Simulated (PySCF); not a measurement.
Isomers C5H7FSi:

A. `CC#C[C@]1(F)C[SiH2]1`
B. `C#C[Si@@H]1CC[C@H]1F`
C. `[SiH3][C@]1(C#C)C[C@H]1F`

Spectrum 1. $^{1}$H NMR (500 MHz, computed): δ 4.42 (m, 1H), 3.93 (s, 3H), 1.30 (m, 1H), 1.23 (s, 1H), 0.81 (m, 1H). $^{13}$C{$^{1}$H} NMR (computed): δ 87.3 (C), 78.1 (CH), 72.5 (CH), 21.0 (CH2), 2.4 (C).

Spectrum 2. $^{1}$H NMR (500 MHz, computed): δ 5.48 (m, 1H), 5.17 (m, 1H), 2.92 (m, 1H), 2.52 (m, 1H), 2.26 (d, 1H), 1.47 (m, 1H), 1.28 (m, 1H). $^{13}$C{$^{1}$H} NMR (computed): δ 107.8 (CH), 96.0 (CH), 87.3 (C), 33.1 (CH2), 7.8 (CH2).

Spectrum 3. $^{1}$H NMR (500 MHz, computed): δ 3.27 (m, 1H), 2.89 (m, 1H), 2.16 (s, 3H), 1.39 (m, 1H), 1.13 (m, 1H). $^{13}$C{$^{1}$H} NMR (computed): δ 97.4 (C), 84.5 (C), 75.5 (C), 13.3 (CH2), 5.6 (CH3).

Equivalent nuclei averaged, no relativistic terms, a single conformation, no solvent model. Shielding tensors at PBE0/pcSseg-1 (GIAO); coordinates at the GFN2-xTB level; PySCF 2.14.

References, each an isolated molecule treated in the same way: $^{1}$H (σ = 31.72 ppm), $^{13}$C (σ = 186.93 ppm) against TMS. Splittings of carbon signals by F and P are missing where no couplings were computed. Where no couplings were computed, multiplicities follow the n + 1 count of equivalent neighbours, and m marks all less simple cases (inequivalent or close neighbours, rings, F or P nearby). Shifts are as computed. Against solution values, carbons near 30 ppm lie about +3 ppm off and those near 130 ppm about +5 ppm. Of 1309 compounds with measured shifts, 239 miss one by over three times the rms of a fit or turn the order of signals round; such compounds aren't used in these exercises.

Which spectrum belongs to which compound?

Answers

1–C, 2–B, 3–A.

- Spectrum 1 (C): 5 $^{13}$C signals; δC 87.3 is an alkyne carbon; δC 78.1 is a three-membered-ring carbon.
- Spectrum 2 (B): 5 $^{13}$C signals; δC 96.0 is an sp3 CH bonded to F and Si; δC 87.3 is an alkyne carbon.
- Spectrum 3 (A): 5 $^{13}$C signals; δC 97.4 is an alkyne carbon; δC 84.5 is an alkyne carbon.

Run times: 3 timed runs behind this (PBE0/pcSseg-1 NMR shielding; inputs of 14 atoms) took 20 to 48 s of wall time each, on one thread of Arm Neoverse N1 or Arm Neoverse V1. The hosts were shared, so the times are rough.
